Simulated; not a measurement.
`C/C(F)=C\F` + HBr → `F/C=C(\F)Br` + CH₄  (substitution at a C–C bond)

Isolated molecules relaxed with PBE0-D4/def2-TZVP; ΔE leaves out vibrations. CCSD(T)/CBS is the MP2 limit (def2-TZVPP, def2-QZVPP) plus CCSD(T) − MP2 in def2-TZVPP, frozen cores. This one scheme is used for every species. Double bonds are as drawn, so ΔE can hold a change between cis and trans. DFT in def2-TZVPP. B3LYP here is the variant with VWN-RPA as its local correlation; programs differ in this. For Br outer-core shells are correlated without core-valence functions, which leaves a few kJ/mol of doubt a bond. Scalar relativity is left out up to krypton.

```json
{"level": "PBE-D4", "ΔE (kJ/mol)": "33.7", "difference from CCSD(T)/CBS": "-10.2"}
{"level": "r2SCAN-D4", "ΔE (kJ/mol)": "38.0", "difference from CCSD(T)/CBS": "-5.9"}
{"level": "PBE0-D4", "ΔE (kJ/mol)": "41.6", "difference from CCSD(T)/CBS": "-2.3"}
{"level": "B3LYP-D4", "ΔE (kJ/mol)": "39.9", "difference from CCSD(T)/CBS": "-4.0"}
{"level": "ωB97X-V", "ΔE (kJ/mol)": "44.0", "difference from CCSD(T)/CBS": "0.1"}
{"level": "ωB97M-V", "ΔE (kJ/mol)": "44.1", "difference from CCSD(T)/CBS": "0.2"}
{"level": "r2SCAN", "ΔE (kJ/mol)": "37.9", "difference from CCSD(T)/CBS": "-6.0"}
{"level": "PBE0", "ΔE (kJ/mol)": "42.1", "difference from CCSD(T)/CBS": "-1.8"}
{"level": "B3LYP", "ΔE (kJ/mol)": "41.2", "difference from CCSD(T)/CBS": "-2.7"}
{"level": "MP2/def2-TZVPP", "ΔE (kJ/mol)": "39.0", "difference from CCSD(T)/CBS": "-4.9"}
{"level": "SCS-MP2/def2-TZVPP", "ΔE (kJ/mol)": "40.0", "difference from CCSD(T)/CBS": "-3.9"}
{"level": "CCSD/def2-TZVPP", "ΔE (kJ/mol)": "47.2", "difference from CCSD(T)/CBS": "3.3"}
{"level": "CCSD(T)/def2-TZVPP", "ΔE (kJ/mol)": "43.5", "difference from CCSD(T)/CBS": "-0.4"}
{"level": "HF/CBS(def2)", "ΔE (kJ/mol)": "56.7", "difference from CCSD(T)/CBS": "12.8"}
{"level": "MP2/CBS(def2)", "ΔE (kJ/mol)": "39.4", "difference from CCSD(T)/CBS": "-4.5"}
{"level": "CCSD/CBS(def2)", "ΔE (kJ/mol)": "47.6", "difference from CCSD(T)/CBS": "3.7"}
{"level": "CCSD(T)/CBS", "ΔE (kJ/mol)": "43.9", "difference from CCSD(T)/CBS": "0"}
```

Largest T1 diagnostic among the species: 0.012.

From PBE to PBE0 (25 % exact exchange), in def2-TZVPP and without D4, ΔE moves by +7.8 kJ/mol. In def2-TZVPP, CCSD(T) changes the Hartree–Fock value by −13.7 kJ/mol (the triples alone add −3.7 kJ/mol) and MP2 changes it by −18.2 kJ/mol.

CCSD(T)/CBS has its own doubt, a few kJ/mol and more with outer-core shells, so smaller differences from it don't rank the levels.

Wall-clock times of runs on species here (2 to 9 atoms): B97M-V/def2-TZVPP single point (3 runs), 1 to 6.5 s each; PBE0-D4/def2-TZVPP single point (4 runs), 0.25 to 6.5 s each; r2SCAN-D4/def2-TZVPP single point (4 runs), 0.6 to 11 s each; wB97M-V/def2-TZVPP single point (4 runs), 0.9 to 21 s each; PBE0-D4/def2-TZVP relaxation (4 runs), 0.85 to 55 s each; CCSD(T)/def2-TZVPP single point (4 runs), 0.55 s to 4.1 min each. They ran on 2 threads of AMD EPYC 7R13 (where recorded). Some hosts were shared, so the times are rough. The program was a development build.
